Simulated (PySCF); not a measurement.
Here is a job for PySCF.
```python
from pyscf import gto, scf, dft

mol = gto.Mole()
mol.atom = '''
    Ge   -0.000000   -0.000000   -0.401356
    F     0.000000    0.000000    2.889765
'''
mol.basis = 'aug-cc-pvdz'
mol.charge = 0
mol.spin = 1
mol.verbose = 4
mol.build()

mf = dft.UKS(mol)
mf.xc = 'b3lyp'
mf.kernel()
mo_i, mo_e, stable_i, stable_e = mf.stability(internal=True, external=False, return_status=True, nroots=6, tol=1e-6)
print('internally stable:', stable_i, ' externally stable:', stable_e)
if not stable_i:
    umf = mf.copy()
    umf.scf_summary = {}
    umf.kernel(umf.make_rdm1(mo_i, mf.mo_occ))
```

Problem. What does this run give for the total energy, HOMO energy, nuclear repulsion energy?

Solution. 
| Quantity | Value |
|---|---|
| total energy | -2176.7317 Eh |
| HOMO energy | -6.75 eV |
| nuclear repulsion energy | 46.3073 Eh |

These values belong to the state on which the SCF converged, which isn't shown to be the lowest.

Problem. Roughly what does it cost on one core?

Solution. around 16 core-seconds (rough).
